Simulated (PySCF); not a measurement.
**Quadrupole couplings in `C[N+]#[C-]->[Pd]([C]#N)([C]#N)<-[C-]#[N+]C`, C6H6N4Pd**

Geometry (Å), atoms numbered from 1 in this order:
```xyz
17

Pd   -0.0096    0.0002    0.0060
C     1.9870   -0.0063   -0.0227
N     3.1505   -0.0116   -0.0401
C    -0.0014    1.9555    0.0040
N     0.0077    3.1144    0.0008
C     0.0202    4.5208   -0.0057
H    -0.0905    4.8937    1.0222
H    -0.8129    4.8944   -0.6175
H     0.9719    4.8800   -0.4215
C    -2.0061    0.0065    0.0339
N    -3.1696    0.0108    0.0498
C    -0.0138   -1.9555    0.0066
N    -0.0141   -3.1144    0.0079
C    -0.0122   -4.5209    0.0102
H    -0.0819   -4.8895   -1.0228
H    -0.8727   -4.8905    0.5852
H     0.9189   -4.8882    0.4639
```

Calculated values (PySCF 2.14.0): field gradients with picture change, PBE0/pcSseg-1 (x2c-TZVPall-2c with s functions decontracted on Pd), spin–orbit X2C-1e with SNSO screening, gas phase, finite nuclei, structure from PBE0-D3(BJ)/def2-SVP.

Quadrupole moments (barn): 105Pd 0.66, 14N 0.02044. Density functionals give field gradients at transition metals only roughly, most of all for d10 centres.

Problem. Give Vzz, the asymmetry η and eQq/h.

Solution. 
```tsv
nucleus	atoms	Vzz (au)	η	eQq/h (MHz)
105Pd	Pd1	-0.954	0.32	-148.0
14N	N3/N11	-0.965	0.08	-4.63
14N	N5/N13	0.160	0.70	0.77
```

Problem. What do the heavy atoms' gradients become without picture change?

Solution. 
| atoms | with picture change | without |
| --- | --- | --- |
| Pd1 | -0.954 | -1.197 |

Vzz in au. Without picture change the untransformed operator acts on decoupled orbitals, whose amplitude near the nucleus is too large.

Run time: the PySCF run behind this (17 atoms in its input) took 4.6 min of wall time on one thread of AMD EPYC 9R45, with a peak memory of 2.1 GiB. The host was shared, so the time is rough.
